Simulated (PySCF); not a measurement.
PySCF was given this input:
```python
from pyscf import gto, scf

mol = gto.M(
    atom='''
B     0.45246787    1.03175198    0.70924270
H     1.55663385    1.12076363    1.16677293
H     0.54786695    1.94634000   -0.05385383
H    -0.12513580    0.99820092    1.75477456
P    -0.19992142   -0.43646577   -0.30320099
H     0.47015962   -0.69637951   -1.47983857
H    -1.50405231   -0.32751939   -0.73136377
H    -0.20899039   -1.65317897    0.34530999
''',
    basis='def2-sv(p)',
    charge=2,
    verbose=3,
)

mf = scf.RHF(mol)
mf.kernel()
```

Problem. What does this run give for the total energy, HOMO energy, nuclear repulsion energy, HOMO-LUMO gap?

Solution. 
total energy: -367.7196 Eh
HOMO energy: -27.08 eV
nuclear repulsion energy: 59.8538 Eh
HOMO-LUMO gap: 10.12 eV
